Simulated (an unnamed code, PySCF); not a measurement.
Bond stretch in BrNa, triplet (an excited spin state: the ground state is a singlet).

Levels of theory: ROCCSDT(Q) = unnamed code with CCSDT(Q)/B on ROHF/cc-pVDZ, cores with 3d frozen; UKS-B3LYP/6-31G* = unrestricted B3LYP/6-31G*, spherical d (PySCF); UKS-B3LYP/LANL2DZ = unrestricted B3LYP/LANL2DZ, with its core potentials past Ne run with PySCF 2.14.0.

Energies are in kcal/mol, each relative to the lowest point of its own curve between 3.85 and 5.65 Å, where full CI is lowest.

| R / Å | ROCCSDT(Q) | UKS-B3LYP/6-31G* | UKS-B3LYP/LANL2DZ |
|---|---|---|---|
| 2.07 | 56.5 | 51.4 | 66.6 |
| 2.23 | 32.7 | 29.8 | 39.7 |
| 2.36 | 21.0 | 19.3 | 26.0 |
| 2.47 | 14.4 | 13.3 | 18.1 |
| 2.63 | 8.3 | 7.9 | 10.6 |
| 2.71 | 6.3 | 6.1 | 8.2 |
| 2.80 | 4.6 | 4.6 | 6.1 |
| 2.87 | 3.6 | 3.7 | 4.8 |
| 3.00 | 2.3 | 2.5 | 3.2 |
| 3.07 | 1.8 | 2.0 | 2.6 |
| 3.23 | 1.0 | 1.3 | 1.6 |
| 3.42 | 0.5 | 0.8 | 0.9 |
| 3.61 | 0.3 | 0.5 | 0.5 |
| 3.85 | 0.1 | 0.3 | 0.3 |
| 4.16 | 0.0 | 0.1 | 0.1 |
| 4.59 | 0.0 | 0.0 | 0.0 |
| 5.04 | 0.0 | 0.0 | 0.0 |
| 5.65 | 0.1 | 0.0 | 0.0 |
| 6.35 | 0.2 | 0.0 | 0.0 |
| 7.21 | 0.2 | 0.0 | 0.1 |
| 8.32 | 0.3 | 0.1 | 0.1 |
| 9.74 | 0.3 | 0.1 | 0.1 |
